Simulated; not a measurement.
A nudged elastic band was laid between two geometries of BCl2F + H2 (6 atoms, charge 0, multiplicity 1).

Theory: RKS PBE0-D4/def2-SVP.

| Quantity | Value |
| --- | --- |
| movable images | 5 |
| climbing image | yes |
| spring | 5.0 eV/Å² |
| optimiser | quadratic models (default) |
| start path | through a guess of the saddle point |
| force threshold | 0.03 eV/Å |
| iteration limit | 60 |
| end points | relaxed |

Image 0:

```xyz
6
Properties=species:S:1:pos:R:3
B -0.003 0.514 -0.080
F -0.005 0.801 1.200
Cl 1.517 0.369 -0.919
Cl -1.522 0.299 -0.906
H 0.063 -2.450 0.823
H 0.062 -2.059 1.476
```

Image 6:

```xyz
6
Properties=species:S:1:pos:R:3
B 0.016 -0.481 -0.546
F 0.017 -0.075 1.929
Cl 1.510 0.342 -0.901
Cl -1.516 0.277 -0.889
H 0.042 -1.634 -0.209
H 0.042 -0.955 2.209
```

(1) What changes between the two ends?

(2) Give the energies along the band, and the barrier.

(3) What is the geometry of the highest image?

(4) What are the harmonic wavenumbers there?

## Answers

(1) Bonds broken: B1–F2, H5–H6. Bonds formed: B1–H5, F2–H6. BCl2F + H2 becomes BCl2H + FH.

(2) The run converged. The highest image is number 4 of 0 to 6, 1.90 eV above the first end and 0.67 eV above the last; the last end lies 1.23 eV above the first. A vibrational analysis at the climbing image gives one clearly imaginary mode, 1155i cm⁻¹: a first-order saddle point. The orbitals stay closed-shell, which can raise the energy where a bond breaks towards radicals; this wasn't checked here.

```csv
image,path coordinate (Å),energy (eV),B1–F2 (Å),H5–H6 (Å),B1–H5 (Å)
0,0.00,0.00,1.31,0.76,3.10
1,0.51,0.03,1.31,0.76,2.63
2,1.03,0.19,1.32,0.76,2.15
3,1.54,0.83,1.37,0.80,1.64
4,2.06,1.90,1.61,1.08,1.32
5,2.74,1.32,2.21,1.70,1.21
6,3.42,1.23,2.51,2.51,1.20
```

(3) 
```xyz
6
Properties=species:S:1:pos:R:3
B 0.015 -0.297 -0.015
F 0.017 0.061 1.551
Cl 1.536 0.195 -0.761
Cl -1.530 0.139 -0.745
H 0.040 -1.580 0.314
H 0.035 -1.044 1.249
```

(4) 1155i, 250, 265, 378, 702, 707, 880, 942, 1165, 1401, 2048, 2259 cm⁻¹.

Run time: 99 s on 2 threads of Arm Neoverse V1, with other jobs on the host, peak memory 0.14 GiB.
